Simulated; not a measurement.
Reactions of `CCOCC#N`.

Computed with an electronic-structure code on PBE0-D4/def2-TZVP structures; ΔE is electronic, products minus reactants. CCSD(T)/CBS adds triple-zeta CCSD(T) − MP2 to the extrapolated MP2 energy (def2 sets, frozen cores). This one scheme is used for every species, atoms too. DFT in def2-TZVPP. B3LYP here is the variant with VWN-RPA as its local correlation; programs differ in this. No spin–orbit coupling; open shells (•) take unrestricted orbitals. Spin–orbit coupling would lower the free atoms: a little for C, O. Each species was taken in one conformer, which may not be the lowest.

| reaction | PBE-D4 (kJ/mol) | r2SCAN-D4 (kJ/mol) | PBE0-D4 (kJ/mol) | B3LYP-D4 (kJ/mol) | CCSD(T)/CBS(def2) (kJ/mol) |
| --- | --- | --- | --- | --- | --- |
| `CCOCC#N` → `CN(C)C#CO` | 172 | 188 | 176 | 185 | 200 |
| `CCOCC#N` → `CC1(O)C=NC1` | 49 | 59 | 45 | 73 | 60 |
| `CCOCC#N` + H₂ → `COCC#N` + CH₄ | -58 | -60 | -60 | -63 | -58 |
| `CCOCC#N` + NH₃ → `N#CN` + `CCOC` | 16 | 18 | 17 | 18 | 32 |
| `CCOCC#N` + H–F → `N#CCOCF` + CH₄ | 9 | 6 | 14 | 6 | 22 |
| `CCOCC#N` + `CO[SiH](N)Cl` → `CO[Si](C)(N)Cl` + `COCC#N` | -48 | -50 | -49 | -49 | -47 |
| `CCOCC#N` + `N[Si]S` → `CS[Si]N` + `COCC#N` | 18 | 21 | 20 | 20 | 23 |
| `CCOCC#N` → `C#CCNCO` | 125 | 129 | 124 | 129 | 124 |
| `CCOCC#N` → 4 C• + 7 H• + N• + O• | 5566 | 5398 | 5431 | 5405 | 5390 |
| `CCOCC#N` → `CCN=C=CO` | 67 | 80 | 79 | 84 | 104 |

Largest T1 diagnostic: 0.014, for `N[Si]S`.

Wall-clock times of runs on species here (2 to 14 atoms): PBE-D4/def2-TZVPP single point (17 runs), 0.1 to 8 s each on 2 to 4 threads, plus one NVIDIA H100 GPU for 2 of the runs; PBE0-D4/def2-TZVP relaxation (17 runs), 0.15 to 87 s each on 2 to 4 threads, plus one NVIDIA H100 GPU for 2 of the runs. They ran on various AMD EPYC, Arm Neoverse and Intel Xeon processors (where recorded). Some hosts and some GPUs were shared with other jobs. The program was a development build.
